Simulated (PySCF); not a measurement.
Predicted microwave data (PBE0-D3(BJ)/def2-SVP geometry optimisation, gas phase in PySCF) for one isomer of C5H7BO2:

| Item | Value |
| --- | --- |
| Rotational constants | A = 4988, B = 1557, C = 1199 MHz |
| Dipole components | \|μa\| = 2.74 D, \|μb\| = 4.03 D, \|μc\| = 0.04 D |
| Inertial defect | -4.31 u·Å² |
| κ | -0.81 |

**Question.** Which candidate fits, each taken in the one conformer that was computed?
A. `[CH2:1]=[C:2]([C:3]#[C:4][CH3:5])[B:6]([OH:7])[OH:8]` with C2–B6–O7–H 180°, C2–B6–O8–H 6°
B. `[OH:1][B:2]([OH:3])[C:4]1=[CH:5][CH:6]=[CH:7][CH2:8]1` with H–O1–B2–O3 179°, O1–B2–O3–H 0°
C. `[CH:1]#[C:2][B:3]([OH:4])[O:5][CH:6]1[CH2:7][CH2:8]1` with C2–B3–O4–H 180°, C2–B3–O5–C6 0°, B3–O5–C6–C7 146°
D. `[CH2:1]=[CH:2][C:3]1=[O+:4][BH2-:5][O:6][CH:7]=[CH:8]1` with C1–C2–C3–O4 1°
E. `[CH:1]#[C:2]/[C:3]([CH3:4])=[CH:5]/[B:6]([OH:7])[OH:8]` with C5–B6–O7–H 179°, C5–B6–O8–H -1°

**Answer.** D. It is C=CC1=[O+][BH2-]OC=C1, an asymmetric top. The candidates at the same level (rigid rotor, commonest isotopes):

```json
{"SMILES": "C=CC1=[O+][BH2-]OC=C1", "A (MHz)": "4988", "B (MHz)": "1557", "C (MHz)": "1199", "μa (D)": "2.74", "μb (D)": "4.03", "μc (D)": "0.04", "Δ (u·Å²)": "-4.31", "point group": "–", "rotor": "asymmetric top"}
{"SMILES": "C#CB(O)OC1CC1", "A (MHz)": "3357", "B (MHz)": "1298", "C (MHz)": "1012", "μa (D)": "1.54", "μb (D)": "0.54", "μc (D)": "0.00", "Δ (u·Å²)": "-40.29", "point group": "Cs", "rotor": "asymmetric top"}
{"SMILES": "C#C/C(C)=C/B(O)O", "A (MHz)": "4362", "B (MHz)": "1078", "C (MHz)": "870.6", "μa (D)": "0.26", "μb (D)": "0.90", "μc (D)": "0.18", "Δ (u·Å²)": "-3.99", "point group": "near Cs", "rotor": "asymmetric top"}
{"SMILES": "OB(O)C1=CC=CC1", "A (MHz)": "4678", "B (MHz)": "1394", "C (MHz)": "1081", "μa (D)": "0.32", "μb (D)": "0.81", "μc (D)": "0.08", "Δ (u·Å²)": "-3.31", "point group": "near Cs", "rotor": "asymmetric top"}
{"SMILES": "C=C(C#CC)B(O)O", "A (MHz)": "3712", "B (MHz)": "1093", "C (MHz)": "870.1", "μa (D)": "0.28", "μb (D)": "0.59", "μc (D)": "0.61", "Δ (u·Å²)": "-17.70", "point group": "C1", "rotor": "asymmetric top"}
```

`C=C(C#CC)B(O)O` has B 30 % too low; `C#CB(O)OC1CC1` has A 33 % too low; `OB(O)C1=CC=CC1` has B 10 % too low; `C#C/C(C)=C/B(O)O` has B 31 % too low. No structure here is proved a minimum.

Run times: 5 timed runs behind this (PBE0-D3(BJ)/def2-SVP geometry optimisation; inputs of 15 atoms) took 48 s to 2 min of wall time each (median 94 s), on one thread of various Arm Neoverse and Intel Xeon processors. The hosts were shared with other jobs.
